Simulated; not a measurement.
Results of a calculation; reference values are marked as such.
Species: Ra2+. Configuration: [Rn].

Level of theory: scalar-relativistic Kohn-Sham, PBE, spin-polarised, spherical densities, finite nucleus; Fermi nuclear charge, rms radius 5.7211 fm (a radial shooting solver on a logarithmic mesh with Libxc functionals).

Energy parts (hartree):
part                       energy
total                 -24962.3763
kinetic                28827.1347
electron-nucleus      -62715.4717
Hartree                 9361.7903
exchange-correlation    -435.8296

Orbitals (lengths in bohr, moments of r in powers of bohr; r(max) is where P^2 peaks):
\begin{tabular}{lrrrrr}
orbital & occ. & eigenvalue (hartree) & <r> & <r^4> & r(max) \\ \hline
1s & 2 & -3826.802 & 0.01457 & 2.475e-07 & 0.008785 \\
2s & 2 & -703.7411 & 0.06121 & 0.00003462 & 0.05166 \\
2p & 6 & -593.3689 & 0.05640 & 0.00003024 & 0.04364 \\
3s & 2 & -174.9211 & 0.1579 & 0.001227 & 0.1459 \\
3p & 6 & -143.8954 & 0.1611 & 0.001420 & 0.1476 \\
3d & 10 & -115.0387 & 0.1463 & 0.001092 & 0.1204 \\
4s & 2 & -43.25852 & 0.3439 & 0.02552 & 0.3260 \\
4p & 6 & -33.10128 & 0.3687 & 0.03484 & 0.3463 \\
4d & 10 & -22.22664 & 0.3842 & 0.04480 & 0.3502 \\
4f & 14 & -10.47354 & 0.3877 & 0.05758 & 0.3080 \\
5s & 2 & -9.35619 & 0.7318 & 0.5054 & 0.6889 \\
5p & 6 & -6.32310 & 0.8254 & 0.8437 & 0.7652 \\
5d & 10 & -2.99912 & 0.9953 & 1.971 & 0.8809 \\
6s & 2 & -1.73430 & 1.670 & 14.00 & 1.518 \\
6p & 6 & -1.05337 & 2.060 & 33.79 & 1.828 \\
\end{tabular}

The highest occupied level is 6p at -28.664 eV. The density falls to 0.001 e/bohr^3 at r = 3.92 bohr. Summed over all electrons, <r^2> = 57.79 bohr^2, which gives a Langevin (diamagnetic) susceptibility term of -45.8 x 10^-6 cm^3/mol. For comparison, the ionisation energy in NIST's Atomic Spectra Database is 31 eV (theoretical). In exact Kohn-Sham theory the highest level is minus the ionisation energy, but local and semilocal functionals leave it too shallow, through self-interaction and a potential that decays too fast; potentials with the right tail come closer. The electron density at the nucleus is 4.848e+06 e/bohr^3 (large components only).

Beside tabulated values, note that scalar-relativistic runs lack spin-orbit coupling.

Time and hardware: the run behind this needed 0.42 s of wall time on one thread (processor not recorded).
